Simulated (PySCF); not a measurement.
Geometry (Å), atoms numbered from 1 in this order:
```xyz
15

C     0.893    3.286   -0.338
C     0.308    2.310    0.044
C    -0.363    1.131    0.470
C    -1.351    1.178    1.365
N     0.127   -0.035   -0.145
C    -0.285   -1.322    0.029
O    -1.178   -1.648    0.789
Si    0.616   -2.666   -1.007
H     1.389    4.155   -0.655
H    -1.859    0.289    1.687
H    -1.656    2.121    1.781
H     0.878    0.122   -0.801
H     1.718   -2.014   -1.728
H     1.112   -3.679   -0.084
H    -0.354   -3.221   -1.946
```

Method: NMR shieldings at PBE0/pcSseg-1/GIAO, GFN2-xTB geometry, in PySCF (fast rotation and ring inversion assumed for equivalent nuclei, isolated molecule, a single conformation, relativity neglected).

**Question.** Predict the 2D correlation tables (HSQC, COSY, HMBC).

**Answer.** 

HSQC (one-bond C–H):
```
        δH          δC
7.35 (H10)  119.3 (C4)
5.67 (H11)  119.3 (C4)
 2.48 (H9)   83.7 (C1)
```

COSY cross peaks (H two or three bonds apart, from the bond graph; peaks can be absent where the dihedral angle is near 90°):
```
        δH          δH
7.35 (H10)  5.67 (H11)
```

HMBC (two and three bonds, from the bond graph):
```
                δH                     δC
        7.35 (H10)  128.4 (C3), 85.6 (C2)
        5.67 (H11)  128.4 (C3), 85.6 (C2)
4.01 (H13/H14/H15)             182.4 (C6)
         2.48 (H9)  128.4 (C3), 85.6 (C2)
```

Referencing at the same level of theory: TMS for ¹H (31.72 ppm), ¹³C (186.93 ppm).

OH and NH positions are those of a molecule without intermolecular hydrogen bonds; in solution they move with solvent, concentration and temperature, and exchange usually removes their couplings. Shifts are as computed. Against solution values, carbons near 30 ppm lie about +3 ppm off and those near 130 ppm about +5 ppm. Of 1309 compounds with measured shifts, 239 miss one by over three times the rms of a fit or turn the order of signals round; such compounds aren't used in these exercises. The C=O carbon of an acid or of an amide with N–H lies up to 10 ppm further downfield in solution, through hydrogen bonding that the calculation lacks.

Run time: the PBE0/pcSseg-1 NMR shielding run behind this (15 atoms in its input) took 49 s of wall time on one thread of Arm Neoverse N1, with a peak memory of 0.82 GiB. The host was shared with other jobs.
